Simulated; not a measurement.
All-electron atom: the tungsten ion W3+ in [Kr] 4d10 4f14 5p6 5d3 6p2 (not the ground configuration).

All-electron calculation, scalar-relativistic Kohn-Sham, BP86, spin-polarised, spherical densities, finite nucleus; open shells are filled with parallel spins first (spin-orbit coupling, left out, can overturn this in heavy ions); Fermi nuclear charge, rms radius 5.3658 fm. Program: a radial shooting solver on a logarithmic mesh with Libxc functionals.

Energy parts (eV):
| part | energy |
|---|---|
| total | -439013.16 |
| kinetic | 483537.09 |
| electron-nucleus | -1081992.97 |
| Hartree | 168230.97 |
| exchange-correlation | -8788.25 |

Orbitals (lengths in bohr, moments of r in powers of bohr; r(max) is where P^2 peaks; r(90%) holds 90 % of the orbital's charge):
| orbital | occ. | eigenvalue (eV) | r(max) | <1/r> | r(90%) | <r^2> |
|---|---|---|---|---|---|---|
| 1s up | 1 | -69528.82 | 0.01146 | 87.05 | 0.0334 | 0.0004631 |
| 1s down | 1 | -69528.78 | 0.01146 | 87.05 | 0.0334 | 0.0004631 |
| 2s up | 1 | -12041.35 | 0.06567 | 20.36 | 0.120 | 0.007120 |
| 2s down | 1 | -12041.12 | 0.06567 | 20.36 | 0.120 | 0.007120 |
| 2p up | 3 | -10539.72 | 0.05388 | 18.45 | 0.113 | 0.005890 |
| 2p down | 3 | -10539.53 | 0.05388 | 18.45 | 0.113 | 0.005890 |
| 3s up | 1 | -2810.168 | 0.1853 | 7.539 | 0.295 | 0.04622 |
| 3s down | 1 | -2810.082 | 0.1853 | 7.539 | 0.295 | 0.04622 |
| 3p up | 3 | -2365.238 | 0.1834 | 6.962 | 0.301 | 0.04697 |
| 3p down | 3 | -2365.139 | 0.1834 | 6.962 | 0.301 | 0.04697 |
| 3d up | 5 | -1852.634 | 0.1493 | 6.577 | 0.283 | 0.03897 |
| 3d down | 5 | -1852.469 | 0.1494 | 6.577 | 0.283 | 0.03897 |
| 4s up | 1 | -618.0287 | 0.4206 | 3.203 | 0.645 | 0.2282 |
| 4s down | 1 | -617.7897 | 0.4207 | 3.203 | 0.645 | 0.2282 |
| 4p up | 3 | -472.0439 | 0.4412 | 2.911 | 0.694 | 0.2598 |
| 4p down | 3 | -471.8116 | 0.4412 | 2.911 | 0.694 | 0.2597 |
| 4d up | 5 | -286.7282 | 0.4522 | 2.590 | 0.766 | 0.3025 |
| 4d down | 5 | -286.4478 | 0.4523 | 2.591 | 0.765 | 0.3020 |
| 4f up | 7 | -81.0726 | 0.4284 | 2.101 | 0.985 | 0.4439 |
| 4f down | 7 | -80.5550 | 0.4282 | 2.110 | 0.975 | 0.4362 |
| 5s up | 0 | -124.6917 | 0.9547 | 1.280 | 1.49 | 1.223 |
| 5s down | 0 | -122.7197 | 0.9508 | 1.290 | 1.48 | 1.209 |
| 5p up | 3 | -87.1552 | 1.072 | 1.099 | 1.73 | 1.608 |
| 5p down | 3 | -84.7175 | 1.066 | 1.109 | 1.71 | 1.586 |
| 5d up | 3 | -42.8219 | 1.345 | 0.8124 | 2.36 | 2.867 |
| 5d down | 0 | -39.7687 | 1.333 | 0.8203 | 2.35 | 2.838 |
| 5f up | 0 | -13.5356 | 2.837 | 0.3754 | 4.93 | 12.37 |
| 6p up | 2 | -26.1498 | 2.629 | 0.4518 | 4.00 | 8.908 |

The highest occupied level is 6p up at -26.150 eV. The configuration is held as typed, so some empty levels lie below it. The density falls to 0.001 e/bohr^3 at r = 4.26 bohr.

Run time: the run behind this needed 0.38 s (wall time) on one thread (processor not recorded).
